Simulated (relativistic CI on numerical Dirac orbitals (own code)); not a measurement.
**Calculated levels, Ac LXV**

These numbers are calculated, not measured: Dirac-Coulomb-Breit CI, separate exchange-only KLI orbitals for each configuration, model QED (radiative potential, 1s self-energy scaled to tabulated hydrogen-like ionisation energies), unscaled Slater integrals (own radial code, finite nucleus).

CI space (outside the closed core [Ne]): 3s2 3p6 3d7, 3s2 3p5 3d8, 3s2 3p4 3d9, 3s 3p6 3d8, 3p6 3d9, 3s 3p5 3d9, 3s2 3p6 3d6 4s, 3s2 3p6 3d6 4p, 3s2 3p4 3d8 4s, 3s2 3p6 3d6 4d, 3s2 3p4 3d8 4p, 3s2 3p5 3d7 4s, 3s2 3p6 3d6 4f, 3s2 3p4 3d8 4d, 3s2 3p5 3d7 4p, 3s 3p5 3d8 4s, 3s2 3p6 3d5 4s2, 3s 3p5 3d8 4p, 3s2 3p5 3d7 4d, 3s2 3p6 3d5 4s 4p, 3s 3p5 3d8 4d, 3s 3p6 3d7 4s, 3s2 3p5 3d7 4f, 3p6 3d8 4s, 3s2 3p6 3d6 5s, 3s2 3p6 3d5 4s 4d, 3s 3p6 3d7 4p, 3s2 3p6 3d6 5p, 3s2 3p5 3d6 4s2, 3p6 3d8 4p, 3s2 3p6 3d6 5d, 3s2 3p6 3d6 5f, 3s 3p6 3d6 4s2, 3s2 3p5 3d7 5s. Levels of other configurations are missing.

```
No.  Configuration  Term    J   E (Ry)   %  Next component (%)  Landé g
 41    3s2 3p5 3d8   2D°  3/2   61.702  54              16 4P°    0.973
 42    3s2 3p5 3d8   2F°  5/2   62.015  74              17 2D°    0.929
 43    3s2 3p5 3d8   2P°  1/2   62.098  63              28 4D°    0.637
 44    3s2 3p5 3d8   4D°  3/2   70.984  29              26 4F°    0.944
 45    3s2 3p5 3d8   2G°  7/2   71.757  37              29 2F°    0.998
 46    3s2 3p5 3d8   4D°  1/2   71.789  62              35 2P°    0.274
 47    3s2 3p5 3d8   2D°  5/2   71.851  31              24 2F°    0.996
 48    3s2 3p5 3d8   2P°  3/2   74.225  49              19 4D°    1.262
 49    3s2 3p4 3d9    2F  7/2   91.976  49               40 4D    1.240
 50    3s2 3p4 3d9    4F  9/2   92.187  68               31 2G    1.246
 51    3s2 3p4 3d9    2P  1/2   93.079  71               16 2S    0.904
 52    3s2 3p4 3d9    2D  5/2   94.897  69               22 4D    1.204
 53    3s2 3p4 3d9    2P  3/2   95.555  47               32 2D    1.194
 54    3s2 3p4 3d9    2D  5/2   95.899  50               29 4P    1.246
 55    3s2 3p4 3d9    4P  3/2  105.613  29               25 2D    1.203
 56    3s2 3p5 3d8   4D°  7/2  105.631  45              25 2F°    1.253
 57    3s2 3p4 3d9    2F  7/2  106.295  35               31 2G    1.084
 58    3s2 3p4 3d9    4P  1/2  106.456  58               17 2P    1.954
 59    3s2 3p5 3d8   2G°  9/2  106.538  48              22 4G°    1.130
 60    3s2 3p4 3d9    2F  5/2  106.566  36               26 4D    1.083
 61    3s2 3p5 3d8   2P°  3/2  106.750  31              30 2D°    1.270
 62    3s2 3p5 3d8   2F°  5/2  107.237  40              33 2D°    1.064
 63    3s2 3p4 3d9    2D  3/2  108.443  71               15 4D    0.800
 64    3s2 3p5 3d8   2P°  1/2  109.118  67              24 4D°    0.641
 65    3s2 3p5 3d8   4G°  7/2  116.319  46              24 2G°    1.002
 66    3s2 3p5 3d8   4F°  5/2  116.382  26              23 2D°    1.048
 67    3s2 3p5 3d8   4D°  3/2  116.906  40              24 2D°    1.139
 68    3s2 3p5 3d8   4P°  1/2  117.186  50              28 4D°    1.770
 69    3s2 3p5 3d8   2H°  9/2  117.557  63              29 2G°    0.977
 70    3s2 3p5 3d8   2D°  5/2  119.675  31              26 4D°    1.119
 71    3s2 3p5 3d8   2F°  7/2  120.197  54              32 2G°    1.070
 72    3s2 3p5 3d8   2P°  3/2  120.638  38              22 4D°    1.306
 73    3s2 3p5 3d8   4G°  5/2  127.454  44              40 2F°    0.772
 74     3s 3p6 3d8    4F  9/2  127.878  86               14 2G    1.284
 75     3s 3p6 3d8    4P  5/2  129.212  47               45 2D    1.352
 76     3s 3p6 3d8    2F  7/2  129.578  53               28 4F    1.111
 77     3s 3p6 3d8    2D  3/2  130.076  51               28 2P    0.984
 78    3s2 3p5 3d8   2D°  3/2  131.321  45              27 4F°    0.832
 79    3s2 3p5 3d8   2P°  1/2  131.415  59              29 4D°    0.638
 80     3s 3p6 3d8    2S  1/2  131.585  53               36 4P    2.061
 81     3s 3p6 3d8    4F  7/2  140.245  71               22 2F    1.182
 82     3s 3p6 3d8    4F  5/2  140.390  69               18 4P    1.115
 83     3s 3p6 3d8    4P  3/2  141.124  81               11 4F    1.494
 84     3s 3p6 3d8    2G  9/2  141.573  82               14 4F    1.127
 85     3s 3p6 3d8    2F  5/2  141.630  44               30 4P    1.138
```

Energies count from the lowest computed level; ° marks odd parity.

The mean weight of the leading LS term, summed over parents, in these 45 levels is 52 %, and that of the leading jj configuration (from the same eigenvectors) 99 %, so jj coupling describes them better and the LS labels are nominal.

At this charge energies of transitions that change n are usually good to better than 1 %, and those within a shell (Δn = 0) to a few per cent.

LS names give the leading component of a level, which can be under half, so a name can repeat, a term be missing and a line seem to break the LS rules.

Cost: the run behind this took 9.9 s (wall time) on one thread (processor not recorded).
